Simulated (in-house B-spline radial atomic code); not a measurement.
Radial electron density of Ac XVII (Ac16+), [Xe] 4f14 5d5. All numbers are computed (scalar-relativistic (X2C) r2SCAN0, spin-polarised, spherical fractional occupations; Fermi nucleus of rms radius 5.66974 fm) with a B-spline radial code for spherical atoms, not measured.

One-electron X2C: radii and densities carry no picture-change correction, so inner-shell <1/r> comes out high (for 1s by about 2 % at Z = 33, 5 % at 54, 10 % at 75, 30 % at 118) and <r> low.

Columns: r (bohr), 4πr²n(r) (electrons per bohr), bar.

```
0.000225    5.202 #
0.000275    6.734 ##
0.000337    8.695 ##
0.000412    11.14 ###
0.000505    14.25 ####
0.000618     18.1 #####
0.000757    22.91 ######
0.000926    28.78 #######
 0.00113    35.81 #########
 0.00139    44.58 ###########
  0.0017    54.63 ##############
 0.00208    66.16 #################
 0.00255     79.1 ####################
 0.00312    92.73 ########################
 0.00382    106.4 ###########################
 0.00467    118.8 ##############################
 0.00572    128.7 #################################
 0.00701    134.4 ##################################
 0.00858    134.6 ##################################
  0.0105    129.5 #################################
  0.0129    120.8 ###############################
  0.0157    113.3 #############################
  0.0193    111.9 ############################
  0.0236    121.5 ###############################
  0.0289    141.3 ####################################
  0.0354      163 #########################################
  0.0433    173.1 ############################################
   0.053    164.1 ##########################################
  0.0649    144.1 #####################################
  0.0794    134.6 ##################################
  0.0972    147.7 ######################################
   0.119    164.4 ##########################################
   0.146    152.9 #######################################
   0.178    117.9 ##############################
   0.218    97.62 #########################
   0.267    108.7 ############################
   0.327    114.6 #############################
   0.401    88.64 #######################
   0.491    53.71 ##############
   0.601     35.7 #########
   0.736    28.69 #######
     0.9    19.31 #####
     1.1    8.695 ##
    1.35    2.319 #
    1.65   0.3577 
    2.02  0.02764 
    2.48 0.0008875 
    3.03 1.135e-05
```

On this grid the curve has 4 maxima, near 0.00858, 0.0433, 0.119, 0.327 bohr.

The 5p up radial function P(r) = rR(r), positive near the nucleus:

| r (bohr) | P |
| --- | --- |
| 0.000337 | 0.001629 |
| 0.000505 | 0.002785 |
| 0.000757 | 0.004815 |
| 0.00113 | 0.008392 |
| 0.0017 | 0.01498 |
| 0.00255 | 0.02684 |
| 0.00382 | 0.04801 |
| 0.00572 | 0.08481 |
| 0.00858 | 0.1457 |
| 0.0129 | 0.2366 |
| 0.0193 | 0.3439 |
| 0.0289 | 0.4114 |
| 0.0433 | 0.3155 |
| 0.0649 | -0.0518 |
| 0.0972 | -0.4977 |
| 0.146 | -0.3809 |
| 0.267 | 0.7774 |
| 0.401 | 0.1895 |
| 0.601 | -1.164 |
| 0.9 | -1.185 |
| 1.35 | -0.3457 |
| 2.02 | -0.02407 |

Cost: the calculation behind this took 0.57 s (wall time) on one thread (processor not recorded).
